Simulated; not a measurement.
A structure relaxed at PBE0-D4/def2-TZVP, charge 0, multiplicity 1:

```xyz
10

O     0.239    1.520   -2.928
C     0.124    0.944   -1.895
S    -0.917   -0.516   -1.717
B    -0.741   -0.977   -0.021
Si    0.321   -0.187    1.495
H     0.629    1.234   -0.957
H    -1.388   -1.948    0.242
H     1.236   -1.248    1.999
H    -0.639    0.156    2.580
H     1.136    1.023    1.203
```

Problem. Give its formula and SMILES.

Solution. CH5BOSSi, `O=CSB[SiH3]`.

Problem. Point group (tolerance 0.08 Å, 0.16 Å for H)?

Solution. Cs.

Problem. Summarise the bond lengths by kind.

Solution. 1 × C–O 1.188 Å; 1 × C–S 1.801 Å; 1 × C–H 1.104 Å; 1 × B–S 1.766 Å; 1 × B–Si 2.013 Å; 1 × B–H 1.196 Å; 3 × H–Si 1.488 to 1.489 Å.

All numbers were calculated with an electronic-structure code.

Wall-clock time of a run on this molecule (10 atoms): PBE0-D4/def2-TZVP relaxation, 16 s. It ran on 4 threads of AMD EPYC 9R45. The host was shared, so the time is rough. The program was a development build.
